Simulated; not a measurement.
C2H6O2, charge +1, doublet, at a GFN2-xTB geometry (a state made from the parent by changing its charge; the spin is typed, not shown lowest); CAM-B3LYP/def2-SVP.

The input:
Input:
```yaml
crystal:
  periodic: [false, false, false]
  atoms:
    - {symbol: O, position_ang: [1.25431515, -0.28807363, 0.47898233]}
    - {symbol: C, position_ang: [0.64901850, 0.65692133, -0.31971060]}
    - {symbol: C, position_ang: [-0.83732322, 0.33299899, -0.41881992]}
    - {symbol: O, position_ang: [-1.23504199, -0.76109848, 0.26406074]}
    - {symbol: H, position_ang: [2.20557599, -0.14585560, 0.58824908]}
    - {symbol: H, position_ang: [0.79090590, 1.68297447, 0.07548486]}
    - {symbol: H, position_ang: [1.10066030, 0.69215706, -1.33157751]}
    - {symbol: H, position_ang: [-1.46545157, 1.19793153, -0.09913407]}
    - {symbol: H, position_ang: [-1.16124329, 0.22485462, -1.48100312]}
    - {symbol: H, position_ang: [-0.49480433, -1.19820709, 0.73481933]}
basis:
  gaussian:
    orbitals: def2-SVP
    point_charges:
      - {charge: 1.0, position_ang: [0.5630, 3.4866, 3.9878]}
hamiltonian:
  xc: cam_b3lyp
total_charge: 1
magnetization: {spin_polarized: true, initial_magnetization: 1}
```

Q: What does the program print? Leave out banner, timings and long lists.

A: 
```
Functional definition: CAM-B3LYP
950 factors; their error is unknown
240 factors; integrals over basis functions are off by at most 7.6e-6 eV
mean field evaluation 1: about -6236.1147 eV, gradient 5.0e1 eV
mean field evaluation 2: about -6233.0473 eV, gradient 6.0e1 eV
mean field evaluation 4: about -6245.5757 eV, gradient 3.1e0 eV
mean field evaluation 8: about -6245.6308 eV, gradient 1.8e-1 eV
mean field evaluation 16: about -6245.6219 eV, gradient 2.0e-3 eV
mean field -6245.62186794 eV, -229.5223702124 hartree, gradient 4.9e-5 eV, S^2 0.754377; 0 other end points of the search recorded, 0 dependent functions left out
reference -6245.62196392 eV, -229.5223737395 hartree; 17, 16 occupied and 69, 70 virtual orbitals, 950 factors
Total energy: -6245.62196392 eV, -229.5223737395 hartree
```
